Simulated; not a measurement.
Start from `N[SiH2]C[SeH]` and change one atom or group to get `N[SiH2][CH2][GeH3]`.

PBE0-D4/def2-TZVP geometries, multiplicity 1. Each molecule was computed in one conformer, which needn't be the lowest.

Scalar relativity is left out up to krypton.

```tsv
property	`N[SiH2]C[SeH]`
HOMO energy (PBE0/def2-TZVPP) / eV	-6.55
LUMO energy (PBE/def2-TZVPP) / eV	-0.97
HOMO–LUMO gap (PBE/def2-TZVPP) / eV	4.42
HOMO–LUMO gap (B3LYP/def2-TZVPP) / eV	6.00
HOMO–LUMO gap (ωB97M-V/def2-TZVPP) / eV	10.45
size of the dipole moment (B3LYP/def2-TZVPP) / D	0.91
```

What does the change do to each property? (An estimate is asked.)

The calculation gave: 
| property | `N[SiH2][CH2][GeH3]` | shift |
| --- | --- | --- |
| HOMO energy (PBE0/def2-TZVPP) / eV | -7.30 | -0.75 |
| LUMO energy (PBE/def2-TZVPP) / eV | -0.43 | 0.54 |
| HOMO–LUMO gap (PBE/def2-TZVPP) / eV | 5.49 | 1.07 |
| HOMO–LUMO gap (B3LYP/def2-TZVPP) / eV | 7.18 | 1.18 |
| HOMO–LUMO gap (ωB97M-V/def2-TZVPP) / eV | 11.54 | 1.09 |
| size of the dipole moment (B3LYP/def2-TZVPP) / D | 1.04 | 0.13 |

With PBE0 the HOMO falls by 0.75 eV and the LUMO rises by 0.47 eV, so the gap widens by about 1.22 eV. PBE moves the HOMO by -0.52 eV and ωB97M-V by -0.91 eV. Dipoles are sizes alone; their direction can turn.

B3LYP here is the variant with VWN-RPA as its local correlation; programs differ in this.

Spin–orbit coupling is left out; it splits and shifts lone-pair levels of the heavy atoms by tenths of an eV.

Positive LUMOs are unbound, so they and the gaps depend on the basis.

Wall-clock times of runs on species here (11 to 13 atoms): PBE0-D4/def2-TZVPP single point (2 runs), 3.4 to 3.6 s each; wB97M-V/def2-TZVPP single point (2 runs), 13 to 14 s each; PBE0-D4/def2-TZVP relaxation (2 runs), 33 to 55 s each. They ran on 4 threads of Arm Neoverse V1 or Arm Neoverse V2. The hosts were shared with other jobs. The program was a development build.
